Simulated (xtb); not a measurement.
Intended: C₄H₃S (SMILES [c]1ccsc1), doublet, at a GFN2-xTB geometry, GFN2-xTB (xtb).

The xtb input:
```
$ xtb mol.xyz --gfn 2 --chrg 0 --uhf 1 --json

# file mol.xyz
8

S    -0.00426082    0.01335767    1.14805323
C     0.01929047    1.29020021   -0.06753540
C    -0.01728820   -1.19482996   -0.08588622
C     0.01570540    0.73094110   -1.26843948
C    -0.00465609   -0.66848623   -1.33994694
H     0.03310944    2.31060780    0.24930890
H    -0.03364272   -2.22856990    0.19962805
H    -0.00539815   -0.75462000   -1.47599595
```

The log (banner, timings and long lists left out):

```
   ID    Z sym.   atoms
    1   16 S      1
    2    6 C      2-5
    3    1 H      6-8

           -------------------------------------------------
          |                Calculation Setup                |
           -------------------------------------------------

           -------------------------------------------------
          |                 G F N 2 - x T B                 |
           -------------------------------------------------

          ...................................................
          :                      SETUP                      :
          :.................................................:
          :  # basis functions                  29          :
          :  # atomic orbitals                  28          :
          :  # shells                           14          :
          :  # electrons                        25          :
          :  max. iterations                   250          :
          :  Hamiltonian                  GFN2-xTB          :
          :  restarted?                      false          :
          :  GBSA solvation                  false          :
          :  PC potential                    false          :
          :  electronic temp.          300.0000000     K    :
          :  accuracy                    1.0000000          :
          :  -> integral cutoff          0.2500000E+02      :
          :  -> integral neglect         0.1000000E-07      :
          :  -> SCF convergence          0.1000000E-05 Eh   :
          :  -> wf. convergence          0.1000000E-03 e    :
          :  Broyden damping             0.4000000          :
          :  net charge                          0          :
          :  unpaired electrons                  1          :
          ...................................................

 iter      E             dE          RMSdq      gap      omega  full diag
   1    -13.3711387 -0.133711E+02  0.474E+00    2.83       0.0  T
   2    -13.3758771 -0.473844E-02  0.261E+00    2.67       1.0  T
   3    -13.3671972  0.867987E-02  0.145E+00    2.98       1.0  T
   4    -13.3786686 -0.114713E-01  0.399E-01    2.74       1.0  T
   5    -13.3788844 -0.215855E-03  0.154E-01    2.77       1.0  T
   6    -13.3789197 -0.352651E-04  0.664E-02    2.78       1.0  T
   7    -13.3789485 -0.288662E-04  0.240E-02    2.76       1.5  T
   8    -13.3789496 -0.103713E-05  0.119E-02    2.76       3.0  T
   9    -13.3789499 -0.299053E-06  0.203E-03    2.76      17.4  T
[...]
         :: total energy              -1.562626958988 Eh    ::
[...]
     3   6 C        3.347    -0.018    25.699     7.997
     4   6 C        2.544    -0.058    29.508     8.878
     5   6 C        3.086    -0.215    33.600     9.502
     6   1 H        0.927     0.049     2.334     2.389
     7   1 H        0.926     0.048     2.339     2.392
     8   1 H        1.581     0.263     0.825     1.418

 Mol. C6AA /au·bohr⁶  :       1409.238741
 Mol. C8AA /au·bohr⁸  :      45681.206326
 Mol. α(0) /au        :         61.464583

Wiberg/Mayer (AO) data.
largest (>0.10) Wiberg bond orders for each atom

 ---------------------------------------------------------------------------
     #   Z sym  total        # sym  WBO       # sym  WBO       # sym  WBO
 ---------------------------------------------------------------------------
     1  16 S    2.632 --     3 C    1.185     2 C    1.079     4 C    0.218
                             5 C    0.131
     2   6 C    3.943 --     4 C    1.744     1 S    1.079     6 H    0.965
                             3 C    0.128
     3   6 C    3.942 --     5 C    1.570     1 S    1.185     7 H    0.965
                             2 C    0.128
     4   6 C    3.325 --     2 C    1.744     5 C    1.259     1 S    0.218
     5   6 C    3.854 --     3 C    1.570     4 C    1.259     8 H    0.861
                             1 S    0.131
     6   1 H    0.998 --     2 C    0.965
     7   1 H    0.998 --     3 C    0.965
     8   1 H    0.931 --     5 C    0.861
 ---------------------------------------------------------------------------

Topologies differ in total number of bonds
Writing topology from bond orders to xtbtopo.mol

molecular dipole:
                 x           y           z       tot (Debye)
 q only:       -0.002      -0.183      -0.112
   full:       -0.001      -0.103      -0.031       0.273
molecular quadrupole (traceless):
                xx          xy          yy          xz          yz          zz
 q only:       -0.890       0.033       1.606       0.012       0.855      -0.716
  q+dip:       -0.996       0.071       3.897       0.012       0.334      -2.901
   full:       -0.424       0.058       3.531       0.012       0.120      -3.106

           -------------------------------------------------
          | TOTAL ENERGY               -1.562626958988 Eh   |
          | GRADIENT NORM              76.797582752647 Eh/α |
          | HOMO-LUMO GAP               2.762453755642 eV   |
           -------------------------------------------------

normal termination of xtb
```

Question: What went wrong, and how is it mended?

Answer: Atom 8 was placed far too close to atom 5. The run ends without an error, but with the wrong result: -1.56263 Eh against -13.20597 Eh for the correct input (11.64 Eh). Signs: gradient norm 76.798 Eh/bohr in place of 0.000 Eh/bohr. Mend: move it back to a bonding distance.
```diff
-H    -0.00539815   -0.75462000   -1.47599595
+H     -0.00960313    -1.24271139    -2.24694036
```
